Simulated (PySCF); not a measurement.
How the electrostatic solvation energy scales with the dielectric constant

System: FSr (SMILES [F][Sr+]), charge +1, singlet, geometry from GFN2-xTB (such geometries of metal compounds can be far from the true shape) (core potentials on Sr). Level: M062X/def2-SVPD run with PySCF. Sums are taken with unrounded values, so a last digit can differ.

IEF-PCM at a fixed geometry gives E(solvent) - E(gas) = -72.58 kcal/mol in acetonitrile (ε = 35.688). Other solvents: 2-propanol (ε = 19.264), n-hexane (ε = 1.8819).

Q: Estimate the other solvents by scaling with f(ε) = 1 - 1/ε (Born, for a charge).

A: f = 0.9720 for acetonitrile; each estimate is -72.58 × f(ε)/0.9720.
| solvent | f(ε) | estimate (kcal/mol) | IEF-PCM run (kcal/mol) |
|---|---|---|---|
| 2-propanol | 0.9481 | -70.80 | -70.55 |
| n-hexane | 0.4686 | -34.99 | -32.92 |
A sphere with this energy has the Born radius q²f/(2|ΔE|) = 2.22 Å. Cavity and dispersion terms are in neither column.
